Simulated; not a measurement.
Results of a calculation; reference values are marked as such.
The radon ion Rn53+, configuration [Ar] 3d10 4s2 4p3.

Code: a radial shooting solver on a logarithmic mesh with Libxc functionals. Model: Dirac Kohn-Sham, LB94 model potential, spin-unpolarised, spherical densities, finite nucleus; open shells fill j = l - 1/2 first; Fermi nuclear charge, rms radius 5.6915 fm.

Energy parts (hartree):
part                   energy
kinetic            25857.4620
electron-nucleus  -50906.1956
Hartree             3893.8997
(The LB94 potential has no energy functional, so no total or exchange-correlation energy is given.)

Orbitals (lengths in bohr, moments of r in powers of bohr; <r^-3> diverges for s and p1/2):
orbital  occ.  eigenvalue (hartree)  <r^-3>       <r^4>  small-component weight
1s1/2       2             -3734.813       -   2.771e-07                1.09e-01
2s1/2       2             -768.3305       -  0.00003850                2.55e-02
2p1/2       2             -744.5703       -  0.00002234                2.56e-02
2p3/2       4             -642.4386   27960  0.00003816                2.22e-02
3s1/2       2             -265.3713       -    0.001294                8.88e-03
3p1/2       2             -254.6781       -    0.001099                8.85e-03
3p3/2       4             -230.7853    7002    0.001589                7.90e-03
3d3/2       4             -213.6480    1244   0.0009992                7.76e-03
3d5/2       6             -208.5598   993.4    0.001113                7.51e-03
4s1/2       2             -128.8381       -     0.01814                4.01e-03
4p1/2       2             -124.1838       -     0.01752                3.96e-03
4p3/2       1             -116.0329    2466     0.02298                3.64e-03

The highest occupied level is 4p3/2 at -3157.4 eV. Summed over all electrons, <r^2> = 1.104 bohr^2, which gives a Langevin (diamagnetic) susceptibility term of -0.874 x 10^-6 cm^3/mol. The density falls to 0.001 e/bohr^3 at r = 0.82 bohr. For comparison, the ionisation energy in NIST's Atomic Spectra Database is 3149 eV (theoretical). In exact Kohn-Sham theory the highest level is minus the ionisation energy, but local and semilocal functionals leave it too shallow, through self-interaction and a potential that decays too fast; potentials with the right tail come closer.

Beside tabulated values, note that spin-unpolarised runs miss the spin-polarisation part of the exchange energy of open shells.

The run behind this took 0.15 s (wall time) on one thread (processor not recorded).
